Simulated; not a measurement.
Results of a calculation; reference values are marked as such.
Polarisability of the berkelium ion Bk3+, [Rn] 5f8, at imaginary frequency. Code: a radial shooting solver on a logarithmic mesh with Libxc functionals. Model: scalar-relativistic Kohn-Sham, LDA (Slater exchange, VWN5 correlation), spin-unpolarised, spherical densities, finite nucleus; Fermi nuclear charge, rms radius 5.82 fm (estimated from 0.836 A^(1/3) + 0.57 fm). Response by self-consistent Sternheimer equations with the Hartree and adiabatic LDA kernel, the relativistic mass of each level held fixed and spin-orbit coupling left out.

| w (hartree) | alpha1(iw) (bohr^3) |
|---|---|
| 0.00266 | 8.162 |
| 0.0143 | 8.159 |
| 0.0360 | 8.140 |
| 0.0697 | 8.081 |
| 0.118 | 7.941 |
| 0.186 | 7.671 |
| 0.280 | 7.233 |
| 0.413 | 6.623 |
| 0.605 | 5.834 |
| 0.892 | 4.828 |
| 1.35 | 3.611 |
| 2.12 | 2.335 |
| 3.59 | 1.242 |
| 6.94 | 0.4875 |
| 17.5 | 0.1112 |

Static values: alpha1 = 8.163 bohr^3 (1.210 angstrom^3; uncoupled 17.99). C6 = 58.23, triple-dipole C9 = 316.9 atomic units. One-pole (London) frequency 4 C6 / (3 alpha1^2) = 1.165 hartree, against 1.179 for minus the highest occupied eigenvalue.

Cost: the calculation behind this needed 1.1 s of wall time on one thread (processor not recorded).
